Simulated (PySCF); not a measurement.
Cu(py)(OtBu), C₉H₁₄CuNO (singlet state).
Geometry (PBE0-D3(BJ)/def2-SVP, Å), atoms numbered from 1 in this order:
```
atom  x, y, z in Å
Cu1    0.3128    0.6255    0.0650
N2     0.4360    0.6229    1.9538
C3     0.0301   -0.4443    2.6617
C4     0.1102   -0.4950    4.0472
C5     0.6310    0.5996    4.7333
C6     1.0514    1.7066    3.9998
C7     0.9372    1.6788    2.6161
H8    -0.3714   -1.2823    2.0873
H9    -0.2333   -1.3862    4.5751
H10    0.7078    0.5902    5.8229
H11    1.4661    2.5893    4.4894
H12    1.2557    2.5272    2.0062
O13    0.2495    0.7330   -1.7201
C14   -0.3012   -0.2410   -2.5354
C15   -1.7810   -0.4613   -2.1921
C16   -0.1825    0.2500   -3.9832
C17    0.4578   -1.5664   -2.3824
H18   -2.2742   -1.1900   -2.8570
H19   -1.8686   -0.8274   -1.1541
H20   -2.3192    0.4969   -2.2564
H21   -0.7108    1.2097   -4.0881
H22   -0.6000   -0.4668   -4.7085
H23    0.8771    0.4234   -4.2251
H24    0.3611   -1.9303   -1.3445
H25    1.5279   -1.4014   -2.5813
H26    0.0889   -2.3547   -3.0597
```

Method used: PySCF, PBE0-D3(BJ)/def2-SVP geometry optimisation, gas phase.

Task: Which atoms are bound to Cu1, and at what distances?

Result: 2 atoms: O13 1.789 Å, N2 1.893 Å. The nearest atom not counted as bound is C14, at 2.81 Å.

Task: What is the shape at Cu1?

Result: Almost linear: angle 176.2°.

Task: What are the other bond lengths?

Result: N2–C3, N2–C7 1.343 Å; C3–C4, C6–C7 1.389 Å; C4–C5, C5–C6 1.393 Å; O13–C14 1.385 Å; C14–C15, C14–C16, C14–C17 1.534 Å. (A selection.)

Task: Give some angles away from the centre.

Result: Cu1–N2–C3 120.5°, Cu1–N2–C7 121.0°, C3–N2–C7 118.5°, N2–C3–C4 122.5°, C3–C4–C5 119.0°, C4–C5–C6 118.6°, Cu1–O13–C14 124.0°, O13–C14–C15 110.7°, O13–C14–C16 107.5°, C15–C14–C16 109.4°.

Task: What are the rotational constants (commonest isotopes, rigid rotor)?

Result: A = 2452, B = 322.1, C = 303.6 MHz: a near-prolate asymmetric top.

Point group: near Cs, missed by 0.16 Å at most; the miss may be what the optimiser left on a soft mode. Charge 0, singlet. Not checked by PBE0-D3(BJ)/def2-SVP frequencies.

The PBE0-D3(BJ)/def2-SVP geometry optimisation behind this (26 atoms in its input) took 5.5 min of wall time on 2 threads of AMD EPYC 9R45, with a peak memory of 1.7 GiB. The host was shared with other jobs.
